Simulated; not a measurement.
Kinetic energies: the exact non-interacting value of the Kohn-Sham orbitals and orbital-free approximations, in hartree. Species: Cr+ [Ar] 3d5; C3+ [He] 2s1; Mg2+ [Ne]; Tm68+ 1s1. Calculated with a radial shooting solver on a logarithmic mesh with Libxc functionals: non-relativistic Kohn-Sham, exchange-only PBE, spin-polarised, spherical densities, point nucleus. Every spin shell is full or empty, so the densities are truly spherical. Functionals are evaluated on that one density, not self-consistently.

functional          Cr+      C3+     Mg2+    Tm68+
exact           1042.99  34.6737  198.738  2380.05
Thomas-Fermi     972.97   31.220   182.98   2184.4
von Weizsacker   557.24   32.767   132.40   2380.0
TF + vW          1530.2   63.988   315.38   4564.5
TF + vW/9        1034.9   34.861   197.69   2448.9
TF + vW/5        1084.4   37.774   209.46   2660.4
LC94             1042.7   34.795   198.91   2436.5
APBEK            1043.8   34.780   199.16   2432.7
revAPBEK         1046.7   35.067   200.01   2453.9
Perdew 92        1035.0   34.868   197.72   2449.4
Thakkar          1039.0   34.869   198.69   2441.0
Pearson          1028.7   33.301   194.78   2327.4
LKT              1312.6   54.035   267.19   3874.7
PG1              1258.2   51.493   254.80   3701.0
DePristo-Kress   1042.0   34.632   198.70   2453.8
Ernzerhof        1039.7   35.826   199.37   2543.5

Cost: 4 timed runs behind this took 0.04 to 0.14 s of wall time each, on one thread (processor not recorded).
